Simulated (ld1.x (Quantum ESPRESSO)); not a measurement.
Results of a calculation; reference values are marked as such.
Pseudopotentials across the periodic table

Generated with ld1.x 7.5 (TM, RRKJ, ultrasoft, PAW), atompaw 4.2 or ONCVPSP 4.0.1. The cutoff is in Ry: for ld1.x and atompaw files where the sum of valence levels is converged to 10 mRy in a Bessel basis, for ONCV files where the hardest occupied wave has 1 mHa per electron of residual kinetic energy. The error is the largest all-electron minus pseudo excitation energy over each file’s own four to seven test configurations (ionisations up to +4, promotions, holes and added fractions of an electron), all of which were solved. The labels leave out finer settings (local radius, basis sizes, second energies), which also bear on the numbers. Spin-polarised tests are not counted. The rows are a selection from randomly drawn settings: files with unsolved tests, undetermined cutoffs or missed reference levels are left out.

A true bound ghost makes a file unfit for plane-wave use even where its test errors are small: the radial tests pick states by their node count and pass the ghost by.

| element | potential | cutoff (Ry) | largest error (meV) | bound ghosts |
| --- | --- | --- | --- | --- |
| B | TM, BLYP, scalar-relativistic, rc 1.65/2.50/2.70 (spd), local smoothed, core correction no, reference 2s1.5 2p1.5 | 18 | +274 | none |
| Sc | RRKJ, BLYP, scalar-relativistic, rc 1.10/1.28/2.54 (spd), local s, core correction yes, reference 3s2 3p6 3d0 4s0 4p0 | 100 | +474 | none |
| Ni | ultrasoft, LDA (PZ), fully relativistic, rc 1.25/1.50/1.20 (spd), local smoothed, core correction yes, reference 3s2 3p6 3d8 4s1 4p1 | 80 | +64 | none |
| Zn | TM, PBE, scalar-relativistic, rc 2.05/2.90/2.80 (spd), local p, core correction yes, reference 4s2 4p0 | 10 | -244 | s, d |
| Cs | TM semilocal, PBE, scalar-relativistic, rc 4.20/3.95/4.24 (spd), local d, core correction yes, reference 5d0 6s1 6p0 | 6 | -5.3 | none |
| Ta | TM semilocal, PBEsol, scalar-relativistic, rc 2.85/4.00/1.90 (spd), local s, core correction yes, reference 5d3 6s1.5 6p0 | 30 | -806 | none |
| Fr | TM, BLYP, scalar-relativistic, rc 3.70/3.50/4.20 (spd), local s, core correction yes, reference 6p6 6d0 7s0.75 7p0 | 8 | -120 | none |

Q: Fill in the row for Hf: TM, LDA (PZ), scalar-relativistic, rc 2.70/2.80/2.60 (spd), local s, core correction yes, reference 5d2 6s2 6p0.

A: cutoff 21 Ry, largest error -278 meV, bound ghosts: none.

Run times: 8 timed runs behind this took 1 to 2.9 s of wall time each (median 1.8 s), on one thread (processor not recorded).
